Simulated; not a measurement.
Species: Th16+. Configuration: [Xe] 4f14 5d6.

All-electron calculation, scalar-relativistic Kohn-Sham, LB94 model potential, spin-polarised, spherical densities, finite nucleus; open shells are filled with parallel spins first (spin-orbit coupling, left out, can overturn this in heavy ions); Fermi nuclear charge, rms radius 5.7848 fm. Program: a radial shooting solver on a logarithmic mesh with Libxc functionals.

Energy parts (hartree):
| part | energy |
|---|---|
| kinetic | 30765.6589 |
| electron-nucleus | -65715.8481 |
| Hartree | 9038.8911 |
(The LB94 potential has no energy functional, so no total or exchange-correlation energy is given.)

Orbitals (lengths in bohr, moments of r in powers of bohr):
[
 {"orbital": "1s up", "occ.": "1", "eigenvalue (hartree)": "-4063.017", "<r^4>": "2.189e-07"},
 {"orbital": "1s down", "occ.": "1", "eigenvalue (hartree)": "-4063.018", "<r^4>": "2.189e-07"},
 {"orbital": "2s up", "occ.": "1", "eigenvalue (hartree)": "-763.5433", "<r^4>": "0.00003026"},
 {"orbital": "2s down", "occ.": "1", "eigenvalue (hartree)": "-763.5328", "<r^4>": "0.00003026"},
 {"orbital": "2p up", "occ.": "3", "eigenvalue (hartree)": "-641.4793", "<r^4>": "0.00002693"},
 {"orbital": "2p down", "occ.": "3", "eigenvalue (hartree)": "-641.4717", "<r^4>": "0.00002693"},
 {"orbital": "3s up", "occ.": "1", "eigenvalue (hartree)": "-200.0422", "<r^4>": "0.001068"},
 {"orbital": "3s down", "occ.": "1", "eigenvalue (hartree)": "-200.0299", "<r^4>": "0.001068"},
 {"orbital": "3p up", "occ.": "3", "eigenvalue (hartree)": "-165.9436", "<r^4>": "0.001251"},
 {"orbital": "3p down", "occ.": "3", "eigenvalue (hartree)": "-165.9312", "<r^4>": "0.001251"},
 {"orbital": "3d up", "occ.": "5", "eigenvalue (hartree)": "-135.2352", "<r^4>": "0.0009624"},
 {"orbital": "3d down", "occ.": "5", "eigenvalue (hartree)": "-135.2129", "<r^4>": "0.0009625"},
 {"orbital": "4s up", "occ.": "1", "eigenvalue (hartree)": "-58.55399", "<r^4>": "0.02191"},
 {"orbital": "4s down", "occ.": "1", "eigenvalue (hartree)": "-58.52447", "<r^4>": "0.02196"},
 {"orbital": "4p up", "occ.": "3", "eigenvalue (hartree)": "-47.41807", "<r^4>": "0.02996"},
 {"orbital": "4p down", "occ.": "3", "eigenvalue (hartree)": "-47.39645", "<r^4>": "0.03004"},
 {"orbital": "4d up", "occ.": "5", "eigenvalue (hartree)": "-35.81105", "<r^4>": "0.03758"},
 {"orbital": "4d down", "occ.": "5", "eigenvalue (hartree)": "-35.79532", "<r^4>": "0.03769"},
 {"orbital": "4f up", "occ.": "7", "eigenvalue (hartree)": "-23.38360", "<r^4>": "0.04360"},
 {"orbital": "4f down", "occ.": "7", "eigenvalue (hartree)": "-23.37359", "<r^4>": "0.04368"},
 {"orbital": "5s up", "occ.": "1", "eigenvalue (hartree)": "-21.07735", "<r^4>": "0.3722"},
 {"orbital": "5s down", "occ.": "1", "eigenvalue (hartree)": "-21.07069", "<r^4>": "0.3676"},
 {"orbital": "5p up", "occ.": "3", "eigenvalue (hartree)": "-17.50913", "<r^4>": "0.5715"},
 {"orbital": "5p down", "occ.": "3", "eigenvalue (hartree)": "-17.47410", "<r^4>": "0.5638"},
 {"orbital": "5d up", "occ.": "5", "eigenvalue (hartree)": "-13.58815", "<r^4>": "0.9619"},
 {"orbital": "5d down", "occ.": "1", "eigenvalue (hartree)": "-13.52649", "<r^4>": "0.9501"}
]

The highest occupied level is 5d down at -368.07 eV. For comparison, the ionisation energy in NIST's Atomic Spectra Database is 362 eV (theoretical). In exact Kohn-Sham theory the highest level is minus the ionisation energy, but local and semilocal functionals leave it too shallow, through self-interaction and a potential that decays too fast; potentials with the right tail come closer. The electron density at the nucleus is 5.734e+06 e/bohr^3 (large components only). Summed over all electrons, <r^2> = 15.15 bohr^2, which gives a Langevin (diamagnetic) susceptibility term of -12 x 10^-6 cm^3/mol.

Timing: the run behind this took 0.27 s of wall time on one thread (processor not recorded).
